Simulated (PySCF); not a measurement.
The same groups moved round the core (quinoline boryl). Isolated molecules, 0 K electronic values unless said otherwise. One relaxed conformer stands for each flexible species; it need not be the lowest. Strings in code marks are SMILES.

Calculation: B3LYP-D3(BJ)/def2-TZVP // B3LYP-D3(BJ)/def2-SVP (PySCF). All candidates: neutral, multiplicity 1. B3LYP has the VWN-RPA correlation part, as in Gaussian. Delta-SCF ions had no search for a lower state. 

```
Quantity                                  Result
--------------------------------------  --------
LUMO                                    -2.68 eV
vertical ionisation energy (Delta-SCF)   8.56 eV
HOMO–LUMO gap                            4.08 eV
```

Q: Name which member has these values.
(A) `Bc1ccnc2ccccc12`
(B) `Bc1cccc2cccnc12`
(C) `Bc1ccc2ccccc2n1`
(D) `Bc1ccc2cccnc2c1`

A: C, `Bc1ccc2ccccc2n1`. The others give `Bc1ccc2cccnc2c1`: -2.58 eV, 8.63 eV, 4.27 eV; `Bc1ccnc2ccccc12`: -2.86 eV, 8.58 eV, 3.91 eV; `Bc1cccc2cccnc12`: -2.45 eV, 8.68 eV, 4.45 eV
